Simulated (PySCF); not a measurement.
A series of related molecules.

All values: B3LYP/def2-SVPD (PySCF) at GFN2-xTB geometries, gas phase, one conformer each. Core orbitals are frozen in the response; Δα² is half the sum of the squared differences of the principal polarisabilities.

(1) Rank by mean static polarisability, lowest first.
A. `C[SiH2]/C=C(\C#N)O[SiH3]`
B. `CO/C(C#N)=C/[SiH2]C`
C. `CO/C(C#N)=C\[SiH3]`
D. `C[SiH2]/C=C(\C#N)SC`

(2) Rank by dipole moment, highest first.
A. `[CH3:1][O:2]/[C:3]([C:4]#[N:5])=[CH:6]/[SiH2:7][CH3:8]` with C1–O2–C3–C4 180°, C3–C6–Si7–C8 169°
B. `[CH3:1][SiH2:2]/[CH:3]=[C:4](\[C:5]#[N:6])[O:7][CH:8]=[O:9]` with C1–Si2–C3–C4 63°, C3–C4–O7–C8 167°, C4–O7–C8–O9 -2°
C. `[CH3:1][O:2]/[C:3]([C:4]#[N:5])=[CH:6]\[SiH3:7]` with C1–O2–C3–C4 0°
D. `[CH3:1][SiH2:2]/[CH:3]=[C:4](\[C:5]#[N:6])[S:7][CH3:8]` with C1–Si2–C3–C4 75°, C3–C4–S7–C8 -177°

Answers

(1) C (13.04 Å³), B (14.48 Å³), A (16.33 Å³), D (17.30 Å³).

(2) A (5.11 D), B (4.38 D), C (2.36 D), D (2.01 D).

All values together:

```
                  SMILES                          change    formula  μ (D)  HOMO (eV)  LUMO (eV)  α (Å³)  Δα (Å³)  electrons  α per electron (Å³)
     CO/C(C#N)=C/[SiH2]C                          parent   C5H9NOSi   5.11      -7.31      -1.66   14.48     6.21         68                0.213
     C[SiH2]/C=C(\C#N)SC                 O replaced by S   C5H9NSSi   2.01      -6.53      -2.05   17.30     8.87         76                0.228
C[SiH2]/C=C(\C#N)O[SiH3]                C replaced by Si  C4H9NOSi2   2.36      -7.32      -1.94   16.33     6.48         76                0.215
      CO/C(C#N)=C\[SiH3]  terminal C group replaced by H   C4H7NOSi   2.36      -7.19      -1.94   13.04     7.61         60                0.217
   C[SiH2]/C=C(\C#N)OC=O             CH2 replaced by C=O  C5H7NO2Si   4.38      -7.88      -2.37   14.69     6.76         74                0.198
```

Conformers: `[CH3:1][O:2]/[C:3]([C:4]#[N:5])=[CH:6]/[SiH2:7][CH3:8]` with C1–O2–C3–C4 180°, C3–C6–Si7–C8 169°; `[CH3:1][SiH2:2]/[CH:3]=[C:4](\[C:5]#[N:6])[S:7][CH3:8]` with C1–Si2–C3–C4 75°, C3–C4–S7–C8 -177°; `[CH3:1][SiH2:2]/[CH:3]=[C:4](\[C:5]#[N:6])[O:7][SiH3:8]` with C1–Si2–C3–C4 -70°, C3–C4–O7–Si8 177°; `[CH3:1][O:2]/[C:3]([C:4]#[N:5])=[CH:6]\[SiH3:7]` with C1–O2–C3–C4 0°; `[CH3:1][SiH2:2]/[CH:3]=[C:4](\[C:5]#[N:6])[O:7][CH:8]=[O:9]` with C1–Si2–C3–C4 63°, C3–C4–O7–C8 167°, C4–O7–C8–O9 -2°.

Task: Give the shifts from the parent, `CO/C(C#N)=C/[SiH2]C`.

Result: 
| SMILES | change in μ (D) | change in HOMO (eV) | change in LUMO (eV) | change in mean α (Å³) |
| --- | --- | --- | --- | --- |
| C[SiH2]/C=C(\C#N)SC | -3.10 | +0.78 | -0.39 | +2.82 |
| C[SiH2]/C=C(\C#N)O[SiH3] | -2.75 | -0.01 | -0.28 | +1.85 |
| CO/C(C#N)=C\[SiH3] | -2.75 | +0.12 | -0.28 | -1.44 |
| C[SiH2]/C=C(\C#N)OC=O | -0.73 | -0.57 | -0.71 | +0.21 |

Timing: 5 timed runs behind this (TDDFT B3LYP/def2-SVPD; inputs of 14 to 17 atoms) took 68 s to 1.8 min of wall time each (median 1.7 min), on one thread of Arm Neoverse N1. The hosts were shared with other jobs, which can slow a run.
